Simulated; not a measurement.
A geometry relaxed with PBE-D3(BJ)/def2-TZVP run with an electronic-structure code, charge 0, multiplicity 2:

```xyz
9

C     -0.9316     0.1062    -0.1103
C      0.4370    -0.5500     0.0796
C      1.5952     0.4210     0.1490
O      1.5682     1.6096     0.0848
H     -1.1540     0.7953     0.7152
H     -1.7209    -0.6575    -0.1470
H     -0.9638     0.6829    -1.0442
H      0.4899    -1.1501     1.0035
H      0.6799    -1.2574    -0.7306
```

Write the SMILES and the bond lengths and angles.

`CC[C]=O`
Bonded distances (Å): C1–C2 1.530, C1–H5 1.098, C1–H6 1.099, C1–H7 1.098, C2–C3 1.513, C2–H8 1.103, C2–H9 1.103, C3–O4 1.191. Angles (°): C2–C1–H5 110.9, C2–C1–H6 110.4, C2–C1–H7 110.9, H5–C1–H6 108.4, H5–C1–H7 107.7, H6–C1–H7 108.4, C1–C2–C3 114.5, C1–C2–H8 112.4, C1–C2–H9 112.4, C3–C2–H8 105.9, C3–C2–H9 106.1, H8–C2–H9 104.8, C2–C3–O4 128.4.
